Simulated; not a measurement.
Ir X, 68 electrons, occupied as [Xe] 4f14.

Method: Dirac Kohn-Sham, PBE, spin-unpolarised, spherical densities, point nucleus; computed with a radial shooting solver on a logarithmic mesh with Libxc functionals.

Energy parts (hartree):
| part | energy |
|---|---|
| total | -17837.9823 |
| kinetic | 20338.6588 |
| electron-nucleus | -44421.2476 |
| Hartree | 6588.6879 |
| exchange-correlation | -344.0813 |

Orbitals (lengths in bohr, moments of r in powers of bohr):
orbital  occ.  eigenvalue (hartree)       <r^4>  small-component weight
1s1/2       2             -2799.019   4.807e-07                8.51e-02
2s1/2       2             -493.6418  0.00007078                1.94e-02
2p1/2       2             -473.0333  0.00004232                1.95e-02
2p3/2       4             -413.2110  0.00006392                1.74e-02
3s1/2       2             -119.4511    0.002589                6.45e-03
3p1/2       2             -110.2350    0.002269                6.39e-03
3p3/2       4             -97.13161    0.003077                5.79e-03
3d3/2       4             -81.77810    0.002059                5.68e-03
3d5/2       6             -78.94604    0.002257                5.52e-03
4s1/2       2             -29.56821     0.05919                2.16e-03
4p1/2       2             -25.67998     0.06376                2.07e-03
4p3/2       4             -22.57827     0.08595                1.84e-03
4d3/2       4             -16.21135      0.1051                1.64e-03
4d5/2       6             -15.63477      0.1151                1.58e-03
5s1/2       2              -8.58953       1.403                5.63e-04
4f5/2       6              -7.52082      0.2231                1.21e-03
4f7/2       8              -7.40419      0.2349                1.19e-03
5p1/2       2              -7.30257       1.843                4.97e-04
5p3/2       4              -6.72136       2.414                4.43e-04

The highest occupied level is 5p3/2 at -182.90 eV. The density falls to 0.001 e/bohr^3 at r = 2.33 bohr.

Run time: the calculation behind this took 0.18 s (wall time) on one thread (processor not recorded).
